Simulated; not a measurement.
Reactions of ClGaH$_{4}$OSSi (`S[SiH](Cl)[O][GaH2]`).

Program: an electronic-structure code. Geometries: PBE0-D4/def2-TZVP. ΔE: electronic, gas phase. CCSD(T)/CBS is the MP2 limit (def2-TZVPP, def2-QZVPP) plus CCSD(T) − MP2 in def2-TZVPP, frozen cores. This one scheme is used for every species. For Br, Ga, Se outer-core shells are correlated without core-valence functions, which leaves a few kJ/mol of doubt a bond. Scalar relativity is left out up to krypton. One conformer a species, not always the lowest. Close contacts that the SMILES don't draw, and that count in the energies: Ga···S 2.70 Å in `N[SiH](S)[GaH2]`.

Order these by ΔE at CCSD(T)/CBS, lowest first. (An estimate is asked.)
A. `S[SiH](Cl)[O][GaH2]` + `N=CO` → `O/C=[N]/[GaH2]` + `O[SiH](S)Cl`
B. `S[SiH](Cl)[O][GaH2]` + H₂Se → `[GaH2][SeH]` + `O[SiH](S)Cl`
C. `S[SiH](Cl)[O][GaH2]` + HBr → `[GaH2][Br]` + `O[SiH](S)Cl`
D. `S[SiH](Cl)[O][GaH2]` + `N[SiH2]S` → `N[SiH](S)[GaH2]` + `O[SiH](S)Cl`

C (-46.1 kJ/mol), B (-24.9 kJ/mol), A (+55.6 kJ/mol), D (+75.3 kJ/mol).

Largest T1 diagnostic: 0.016, for `O/C=[N]/[GaH2]`.

Wall-clock times of runs on species here: PBE0-D4/def2-TZVP vibrational analysis (10 runs), 3.5 s to 2.6 min each. They ran on 2 to 4 threads of various AMD EPYC and Arm Neoverse processors (where recorded), plus one NVIDIA H100 GPU for one of the runs. Some shared hosts and GPUs; development build.
